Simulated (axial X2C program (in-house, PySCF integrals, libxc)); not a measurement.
BrRgBr: the levels of the configuration d9 s0 p(π)0

Calculated with an in-house all-electron X2C program for linear molecules (integrals from PySCF): two-component X2C with atomic mean-field Coulomb and Gaunt terms, basis Br dyall-v3z, Rg dyall-v3z (cores contracted in-house). Orbitals come from Hartree–Fock averaged over the configuration Rg d9 s0 p(π)0; CI then distributes these electrons over the d, s, p(π) shells of Rg.

Br–Rg–Br held linear, both bonds 2.407 Å (near the minimum of the configuration average).

Active spinors (ω > 0):

```
shell    ω  ε (eV)                     character
    d  3/2  -14.61                      96% Rg d
    d  1/2  -13.48  60% Rg d, 27% Rg s, 12% Br p
    d  5/2  -12.10                     100% Rg d
    d  1/2  -11.61  75% Rg d, 12% Br p, 10% Rg s
    d  3/2  -11.11            83% Rg d, 14% Br p
    s  1/2    3.24   80% Rg s, 12% Br d, 4% Rg d
 p(π)  1/2    0.90    85% Rg p, 6% Br p, 4% Rg f
 p(π)  3/2    1.40                      93% Rg p
```

Lowest levels of this model:

```csv
Ω,energy (cm⁻¹),g∥,configuration
3/2,0,3.67,100% d9
5/2,1733,6.00,100% d9
1/2,5586,0.73,100% d9
1/2,20650,1.30,100% d9
3/2,21400,2.35,100% d9
```

g∥ is the magnitude of 2⟨Lz + ge Sz⟩ for the +Ω component.

Question: From Ω and g∥ of the lowest level, whose 2⟨Lz + ge Sz⟩ is positive, find ⟨Sz⟩ and ⟨Lz⟩ (ge = 2.0023).

Answer: Ω = ⟨Lz⟩ + ⟨Sz⟩ = 3/2 and ⟨Lz⟩ + ge⟨Sz⟩ = 1.835, so ⟨Sz⟩ = 0.33 and ⟨Lz⟩ = 1.17.

Occupations of the active spinors in the lowest level by ω, shell by shell in order of energy: -5/2: 1.00; -3/2: 0.98 0.02 0.00; -1/2: 1.00 1.00 0.00 0.00; 1/2: 1.00 1.00 0.00 0.00; 3/2: 1.00 1.00 0.00; 5/2: 1.00. The leading determinant has weight 0.98 among 1420.

This point took 25 s on 1 thread of Arm Neoverse N1 (shared host).

There is no dynamic correlation: spin–orbit spacings and, for f shells, spacings inside one term are the most reliable numbers, splittings between terms come out too wide, and energies between configurations are not reliable, so the lowest level need not be the ground state of the molecule. For d shells the ligand-field splittings (σ, π, δ) and their order can be off by a thousand cm⁻¹ or more. At most 4 roots were kept for each Ω > 0 (twice that for Ω = 0) within 3.2 eV of the lowest, so higher up levels can be missing between those listed; levels with Ω > 0 are doubly degenerate and listed once, Ω = 0 levels singly. Some active spinors are only partly of the character that their shell is named for, so the shell names and counts are nominal. States that fill the shells left empty in the average are placed too high. The molecule was held linear; bending was not examined.
